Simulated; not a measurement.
Ionisation ladder of samarium, from Sm I to Sm XXII. Each ion is in the ground configuration listed by NIST, and IE = E(next ion) - E(this ion). Calculated with a radial shooting solver on a logarithmic mesh with Libxc functionals: scalar-relativistic Kohn-Sham, BLYP, spin-polarised, spherical densities, finite nucleus; open shells are filled with parallel spins first (spin-orbit coupling, left out, can overturn this in heavy ions); Fermi nuclear charge, rms radius 5.0819 fm.

| species | configuration | E (hartree) | IE, Delta-SCF (eV) | -e(HOMO) (eV) | HOMO | IE, NIST (eV) | kind | error (eV) |
|---|---|---|---|---|---|---|---|---|
| Sm I | [Xe] 4f6 6s2 | -10427.5376 | 5.594 | 3.313 | 6s down | 5.644 | exp. | -0.050 |
| Sm II | [Xe] 4f6 6s1 | -10427.3320 | 11.401 | 8.733 | 6s up | 11.08 | semi-emp. | +0.323 |
| Sm III | [Xe] 4f6 | -10426.9131 | 25.014 | 16.808 | 4f up | 23.6 | semi-emp. | +1.464 |
| Sm IV | [Xe] 4f5 | -10425.9938 | 43.167 | 33.625 | 4f up | 41.6 | semi-emp. | +1.527 |
| Sm V | [Xe] 4f4 | -10424.4075 | 63.626 | 52.999 | 4f up | 62.7 | semi-emp. | +0.926 |
| Sm VI | [Xe] 4f3 | -10422.0693 | 91.513 | 74.483 | 4f up | 87 | theory | +4.513 |
| Sm VII | [Kr] 4d10 4f4 5s2 5p4 | -10418.7062 | 98.592 | 85.898 | 4f up | 103 | theory | -4.408 |
| Sm VIII | [Kr] 4d10 4f4 5s2 5p3 | -10415.0830 | 118.18 | 103.34 | 4f up | 118 | theory | +0.2 |
| Sm IX | [Kr] 4d10 4f4 5s2 5p2 | -10410.7401 | 133.68 | 121.24 | 4f up | 141 | theory | -7.3 |
| Sm X | [Kr] 4d10 4f4 5s2 5p1 | -10405.8276 | 149.41 | 139.70 | 4f up | 158 | theory | -8.6 |
| Sm XI | [Kr] 4d10 4f4 5s2 | -10400.3367 | 172.06 | 158.67 | 4f up | 179 | theory | -6.9 |
| Sm XII | [Kr] 4d10 4f3 5s2 | -10394.0138 | 199.78 | 185.65 | 4f up | 208 | theory | -8.2 |
| Sm XIII | [Kr] 4d10 4f2 5s2 | -10386.6719 | 228.94 | 214.10 | 4f up | 237 | theory | -8.1 |
| Sm XIV | [Kr] 4d10 4f1 5s2 | -10378.2586 | 256.58 | 243.95 | 4f up | 257 | theory | -0.4 |
| Sm XV | [Kr] 4d10 4f1 5s1 | -10368.8295 | 277.95 | 267.36 | 4f up | 276 | theory | +2.0 |
| Sm XVI | [Kr] 4d10 4f1 | -10358.6150 | 306.84 | 290.68 | 4f up | 306.5 | semi-emp. | +0.3 |
| Sm XVII | [Kr] 4d10 | -10347.3387 | 475.90 | 458.92 | 4d | 474 | theory | +1.9 |
| Sm XVIII | [Kr] 4d9 | -10329.8497 | 510.60 | 493.35 | 4d down | 506 | theory | +4.6 |
| Sm XIX | [Kr] 4d8 | -10311.0855 | 545.85 | 528.34 | 4d down | 543 | theory | +2.8 |
| Sm XX | [Kr] 4d7 | -10291.0259 | 581.61 | 563.87 | 4d down | 581 | theory | +0.6 |
| Sm XXI | [Kr] 4d6 | -10269.6522 | 617.85 | 599.88 | 4d down | 617 | theory | +0.8 |
| Sm XXII | [Kr] 4d5 | -10246.9468 | 664.55 | 645.85 | 4d up | 658 | theory | +6.5 |

Reference values: NIST Atomic Spectra Database (exp. = measured, semi-emp. = semi-empirical, theory = theoretical value adopted there). Errors are taken from the NIST values before rounding. The ionisation energy per charge of the ion left behind rises most, in proportion, at Sm III ([Xe] 4f6), from 5.701 to 8.338 eV. Against the entries that are not theoretical the mean signed error is +2.3 % and the largest +6.2 %. Open shells are spherical and high-spin; term and fine-structure splittings are not resolved. Spin-orbit splitting is averaged out at the scalar-relativistic level.

Timing: 23 timed runs behind this took 0.18 to 3.5 s of wall time each (median 0.23 s), on one thread (processor not recorded).
